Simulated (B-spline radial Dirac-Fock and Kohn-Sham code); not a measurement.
X-ray scattering factor of Th²²⁺

System: thorium as Th²²⁺, [Xe] 4f14.

Model: relativistic Hartree-Fock (Dirac-Fock) wave functions, averaged over the configuration. Program: an atomic code on a B-spline grid. f₀ is the Fourier transform of the spherical electron density, S the Waller-Hartree incoherent function, and s = sin θ/λ.

| s (Å⁻¹) | f₀ | S |
| --- | --- | --- |
| 0 | 68.000 | 0.000 |
| 0.05 | 67.821 | 0.158 |
| 0.1 | 67.288 | 0.619 |
| 0.15 | 66.420 | 1.355 |
| 0.2 | 65.241 | 2.318 |
| 0.25 | 63.787 | 3.456 |
| 0.3 | 62.097 | 4.717 |
| 0.35 | 60.218 | 6.055 |
| 0.4 | 58.194 | 7.434 |
| 0.45 | 56.070 | 8.829 |
| 0.5 | 53.889 | 10.224 |
| 0.6 | 49.503 | 12.980 |
| 0.7 | 45.274 | 15.652 |
| 0.8 | 41.348 | 18.194 |
| 0.9 | 37.788 | 20.557 |
| 1 | 34.603 | 22.719 |
| 1.1 | 31.767 | 24.692 |
| 1.2 | 29.244 | 26.510 |
| 1.4 | 24.998 | 29.827 |
| 1.6 | 21.656 | 32.862 |
| 1.8 | 19.077 | 35.685 |
| 2 | 17.127 | 38.325 |
| 2.5 | 14.022 | 44.083 |
| 3 | 11.937 | 48.458 |
| 3.5 | 10.060 | 51.642 |
| 4 | 8.386 | 54.044 |
| 5 | 6.096 | 57.533 |
| 6 | 4.985 | 59.965 |

f₀ starts at the number of electrons, 68, and has fallen to half at s ≈ 1.02 Å⁻¹. The sum of ⟨r²⟩ over the electrons is 9.757 bohr².

Values without a named source are computed, but for edge energies of neutral atoms, which are taken from tables.
